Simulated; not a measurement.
System: BH (charge 0, singlet). 
Coordinates optimised at B3LYP-D3(BJ)/def2-TZVP:
```
B
H 1 1.2331
```

Quantity: vertical ionisation energy (to the doublet state of charge +1; each state is the SCF solution reached for its spin; for the singlet the Hartree-Fock reference is unstable and T1 is 0.014), in eV. Valence correlation only, unless marked. UHF or UKS for open shells. No spin-orbit coupling. No relativistic terms. CBS(X,Y): correlation extrapolated as X^-3; Hartree-Fock from the larger set.

```csv
level,program,vertical ionisation energy (eV)
SVWN5/def2-TZVPD,unnamed code,9.67
r2SCAN/def2-TZVPD,unnamed code,___
B3LYP/def2-TZVPD,unnamed code,9.70
PBE0/def2-TZVPD,unnamed code,9.52
CAM-B3LYP/def2-TZVPD,unnamed code,9.67
wB97M-V/def2-TZVPD,unnamed code,9.74
wB97X-V/def2-TZVPD,unnamed code,___
CCSD/aug-cc-pVDZ,unnamed code,___
CCSD/def2-SVPD,unnamed code,9.58
CCSD/def2-TZVPPD,unnamed code,9.71
CCSD/aug-cc-pVQZ,unnamed code,9.74
CCSD/def2-QZVPPD,unnamed code,9.73
"CCSD(T)/CBS(aug-cc-pVTZ,aug-cc-pVQZ)",unnamed code,___
```

Q: Complete the blanks.

A: 
- r2SCAN/def2-TZVPD, vertical ionisation energy (eV): 9.36
- wB97X-V/def2-TZVPD, vertical ionisation energy (eV): 9.64
- CCSD/aug-cc-pVDZ, vertical ionisation energy (eV): 9.62
- CCSD(T)/CBS(aug-cc-pVTZ,aug-cc-pVQZ), vertical ionisation energy (eV): 9.79
